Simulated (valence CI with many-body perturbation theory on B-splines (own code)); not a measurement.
E1 line list for At LXXIX

Calculated by relativistic CI+MBPT: five valence electrons over a frozen Dirac-Fock core [He], a basis of 9 s, 9 p, 8 d, 6 f, 3 g, 1 h functions for each j, with the one-electron correlation potential Σ1, the two-electron term Σ2, the three-electron term Σ3, Breit, model QED; selected CI, second order for the rest (own B-spline code, finite nucleus).

The last digits are not significant, and no measured levels were compared; by estimate large intervals hold to a few tenths of a per cent, small ones and those within an open d or f shell to about a per cent. Among the levels kept, up to 1200 cm⁻¹ of a level comes from second order outside the variational space, and about a tenth of that is noise between levels of different J, which matters for small intervals.

Lines 1 to 50 of 259 in falling wavelength, among levels below 15971 eV, chosen from the strongest by gf and those to the six lowest levels. Wavelengths and rates use the calculated energies. Electric multipoles are in the length gauge, E1 and E2 with the static RPA response of the core. Weak lines are less certain than strong ones. Lines between different terms over intervals too small for the method are left out, as are lines whose strength nearly cancels. The highest levels of a list are the least certain.

Levels are named by their leading jj configuration (3d3/2^4 stands for four electrons in 3d with j = 3/2), which in mixed levels can hold well under half, so a name can repeat and another be missing. Letters in brackets count levels of one name in rising energy.

| λ vac (Å) | Upper | Lower | A (s⁻¹) | log gf | Branch % |
| --- | --- | --- | --- | --- | --- |
| 102.8 | (2s^2 2p1/2 2p3/2 3p1/2) J=5/2 | (2s^2 2p1/2 2p3/2 3s) J=3/2 [b] | 5.87e+09 | -1.25 | 0.1 |
| 86.33 | (2s 2p1/2^2 2p3/2 3p1/2) J=5/2 | (2s 2p1/2^2 2p3/2 3s) J=5/2 | 1.01e+10 | -1.17 | 0.0 |
| 86.15 | (2s 2p1/2^2 2p3/2 3p1/2) J=3/2 [a] | (2s 2p1/2^2 2p3/2 3s) J=5/2 | 1.64e+10 | -1.14 | 0.0 |
| 66.84 | (2s^2 2p1/2 2p3/2 3p1/2) J=3/2 [b] | (2s^2 2p1/2 2p3/2 3s) J=5/2 | 2.70e+10 | -1.14 | 0.3 |
| 42.92 | (2s^2 2p1/2 2p3/2 3d5/2) J=3/2 [a] | (2s^2 2p1/2 2p3/2 3p3/2) J=3/2 [b] | 5.29e+10 | -1.23 | 0.0 |
| 42.82 | (2s^2 2p1/2 2p3/2 3d5/2) J=3/2 [b] | (2s^2 2p1/2 2p3/2 3p3/2) J=1/2 [b] | 6.90e+10 | -1.12 | 0.0 |
| 41.43 | (2s 2p1/2^2 2p3/2 3d5/2) J=5/2 | (2s 2p1/2^2 2p3/2 3p3/2) J=5/2 [a] | 6.57e+10 | -0.99 | 0.0 |
| 41.40 | (2s^2 2p1/2 2p3/2 3d5/2) J=5/2 [b] | (2s^2 2p1/2 2p3/2 3p3/2) J=5/2 [b] | 4.02e+10 | -1.21 | 0.0 |
| 40.92 | (2s 2p1/2^2 2p3/2 3d5/2) J=9/2 | (2s 2p1/2^2 2p3/2 3p3/2) J=7/2 | 1.92e+11 | -0.32 | 40.6 |
| 40.62 | (2s 2p1/2^2 2p3/2 3d5/2) J=7/2 | (2s 2p1/2^2 2p3/2 3p3/2) J=5/2 [a] | 1.57e+11 | -0.51 | 0.0 |
| 40.22 | (2s^2 2p1/2 2p3/2 3d5/2) J=7/2 [b] | (2s^2 2p1/2 2p3/2 3p3/2) J=5/2 [b] | 1.45e+11 | -0.55 | 0.0 |
| 40.21 | (2s^2 2p1/2 2p3/2 3d5/2) J=5/2 [b] | (2s^2 2p1/2 2p3/2 3p3/2) J=3/2 [b] | 9.76e+10 | -0.85 | 0.0 |
| 40.12 | (2s^2 2p1/2 2p3/2 3d5/2) J=7/2 [a] | (2s^2 2p1/2 2p3/2 3p3/2) J=5/2 [a] | 1.62e+11 | -0.51 | 0.3 |
| 39.75 | (2s 2p1/2^2 2p3/2 3d5/2) J=3/2 | (2s 2p1/2^2 2p3/2 3p3/2) J=1/2 [a] | 6.74e+10 | -1.19 | 0.0 |
| 39.62 | (2s^2 2p1/2^2 3d5/2) J=5/2 | (2s^2 2p1/2^2 3p3/2) J=3/2 | 1.99e+11 | -0.55 | 0.0 |
| 39.48 | (2s^2 2p1/2 2p3/2 3d5/2) J=9/2 | (2s^2 2p1/2 2p3/2 3p3/2) J=7/2 | 1.99e+11 | -0.33 | 40.3 |
| 38.63 | (2s 2p1/2^2 2p3/2 3d5/2) J=5/2 | (2s 2p1/2^2 2p3/2 3p3/2) J=3/2 [a] | 1.30e+11 | -0.76 | 0.0 |
| 38.29 | (2s^2 2p1/2 2p3/2 3d5/2) J=5/2 [a] | (2s^2 2p1/2 2p3/2 3p3/2) J=3/2 [a] | 1.43e+11 | -0.73 | 0.0 |
| 38.01 | (2s^2 2p1/2 2p3/2 3d5/2) J=3/2 [a] | (2s^2 2p1/2 2p3/2 3p3/2) J=1/2 [a] | 1.20e+11 | -0.98 | 0.0 |
| 36.62 | (2s 2p1/2^2 2p3/2 3d5/2) J=7/2 | (2s 2p1/2^2 2p3/2 3p3/2) J=7/2 | 5.01e+10 | -1.09 | 0.0 |
| 36.61 | (2s 2p1/2^2 2p3/2 3d5/2) J=3/2 | (2s 2p1/2^2 2p3/2 3p3/2) J=3/2 [a] | 1.29e+11 | -0.98 | 0.0 |
| 36.07 | (2s^2 2p1/2 2p3/2 3d5/2) J=7/2 [b] | (2s^2 2p1/2 2p3/2 3p3/2) J=7/2 | 3.98e+10 | -1.21 | 0.0 |
| 34.48 | (2s^2 2p1/2 2p3/2 3d5/2) J=3/2 [b] | (2s^2 2p1/2 2p3/2 3p3/2) J=3/2 [a] | 1.02e+11 | -1.14 | 0.0 |
| 31.66 | (2s 2p1/2^2 2p3/2 3p3/2) J=7/2 | (2s^2 2p1/2 2p3/2 3p3/2) J=5/2 [a] | 8.71e+10 | -0.98 | 0.1 |
| 30.00 | (2s 2p1/2^2 2p3/2^2) J=5/2 | (2s^2 2p1/2 2p3/2^2) J=5/2 | 2.98e+10 | -1.62 | 0.2 |
| 28.46 | (2s 2p1/2^2 2p3/2^2) J=5/2 | (2s^2 2p1/2 2p3/2^2) J=3/2 | 4.27e+10 | -1.51 | 0.4 |
| 26.06 | (2s 2p1/2^2 2p3/2^2) J=1/2 | (2s^2 2p1/2 2p3/2^2) J=1/2 | 1.00e+11 | -1.69 | 0.2 |
| 22.78 | (2s 2p1/2^2 2p3/2^2) J=3/2 | (2s^2 2p1/2 2p3/2^2) J=5/2 | 1.18e+11 | -1.44 | 0.1 |
| 21.92 | (2s 2p1/2^2 2p3/2^2) J=1/2 | (2s^2 2p1/2 2p3/2^2) J=3/2 | 6.06e+07 | -5.06 | 0.0 |
| 21.88 | (2s 2p1/2^2 2p3/2^2) J=3/2 | (2s^2 2p1/2 2p3/2^2) J=3/2 | 3.54e+10 | -1.99 | 0.0 |
| 21.69 | (2p1/2^2 2p3/2^3) J=3/2 | (2s 2p1/2 2p3/2^3) J=5/2 | 2.15e+11 | -1.22 | 0.2 |
| 14.86 | (2s 2p1/2^2 2p3/2 3p3/2) J=5/2 [a] | (2s 2p1/2^2 2p3/2 3s) J=3/2 [b] | 3.19e+11 | -1.20 | 0.1 |
| 14.11 | (2s^2 2p1/2 2p3/2 3d3/2) J=5/2 [b] | (2s^2 2p1/2 2p3/2 3p1/2) J=3/2 [b] | 2.13e+12 | -0.42 | 0.1 |
| 14.01 | (2s^2 2p1/2 2p3/2 3d3/2) J=3/2 [b] | (2s^2 2p1/2 2p3/2 3p1/2) J=3/2 [b] | 2.32e+12 | -0.56 | 0.1 |
| 13.82 | (2s^2 2p1/2 2p3/2 3d3/2) J=1/2 [b] | (2s^2 2p1/2 2p3/2 3p1/2) J=3/2 [b] | 2.86e+12 | -0.79 | 0.1 |
| 13.76 | (2s^2 2p1/2 2p3/2 3d3/2) J=5/2 [a] | (2s^2 2p1/2 2p3/2 3p1/2) J=5/2 | 7.62e+11 | -0.89 | 0.2 |
| 13.74 | (2s^2 2p1/2 2p3/2 3p3/2) J=1/2 [a] | (2s^2 2p1/2 2p3/2 3s) J=3/2 [b] | 1.20e+12 | -1.17 | 9.7 |
| 13.71 | (2s 2p1/2^2 2p3/2 3d3/2) J=5/2 [a] | (2s 2p1/2^2 2p3/2 3p1/2) J=3/2 [a] | 1.80e+12 | -0.52 | 0.6 |
| 13.70 | (2s 2p1/2^2 2p3/2 3d3/2) J=5/2 [a] | (2s 2p1/2^2 2p3/2 3p1/2) J=5/2 | 2.06e+12 | -0.46 | 0.7 |
| 13.68 | (2s 2p1/2^2 2p3/2 3p3/2) J=3/2 [a] | (2s 2p1/2^2 2p3/2 3s) J=3/2 [a] | 4.17e+12 | -0.33 | 0.7 |
| 13.68 | (2s 2p1/2^2 2p3/2 3d3/2) J=3/2 [b] | (2s 2p1/2^2 2p3/2 3p1/2) J=3/2 [b] | 1.63e+12 | -0.74 | 0.4 |
| 13.66 | (2s 2p1/2^2 2p3/2 3d3/2) J=3/2 [b] | (2s 2p1/2^2 2p3/2 3p1/2) J=1/2 | 2.10e+12 | -0.63 | 0.5 |
| 13.66 | (2s^2 2p1/2 2p3/2 3p3/2) J=3/2 [a] | (2s^2 2p1/2 2p3/2 3s) J=3/2 [b] | 2.67e+12 | -0.52 | 22.0 |
| 13.61 | (2s 2p1/2^2 2p3/2 3d3/2) J=5/2 [b] | (2s 2p1/2^2 2p3/2 3p1/2) J=3/2 [b] | 3.95e+12 | -0.18 | 1.9 |
| 13.60 | (2s 2p1/2^2 2p3/2 3d3/2) J=3/2 [a] | (2s 2p1/2^2 2p3/2 3p1/2) J=3/2 [a] | 3.15e+12 | -0.46 | 0.5 |
| 13.60 | (2s 2p1/2^2 2p3/2 3d3/2) J=3/2 [a] | (2s 2p1/2^2 2p3/2 3p1/2) J=5/2 | 8.41e+11 | -1.03 | 0.1 |
| 13.59 | (2s^2 2p1/2^2 3d3/2) J=3/2 | (2s^2 2p1/2^2 3p1/2) J=1/2 | 3.93e+12 | -0.36 | 0.9 |
| 13.58 | (2s^2 2p1/2 2p3/2 3d3/2) J=3/2 [a] | (2s^2 2p1/2 2p3/2 3p1/2) J=3/2 [a] | 1.53e+12 | -0.77 | 0.2 |
| 13.58 | (2s^2 2p1/2 2p3/2 3d3/2) J=5/2 [a] | (2s^2 2p1/2 2p3/2 3p1/2) J=3/2 [a] | 3.11e+12 | -0.29 | 0.9 |
| 13.55 | (2s 2p1/2^2 2p3/2 3d3/2) J=7/2 | (2s 2p1/2^2 2p3/2 3p1/2) J=5/2 | 3.89e+12 | -0.07 | 4.2 |

The run behind this took 2.8 min (wall time) on one thread of Arm Neoverse V1. The host was shared with other jobs, which can slow a run.
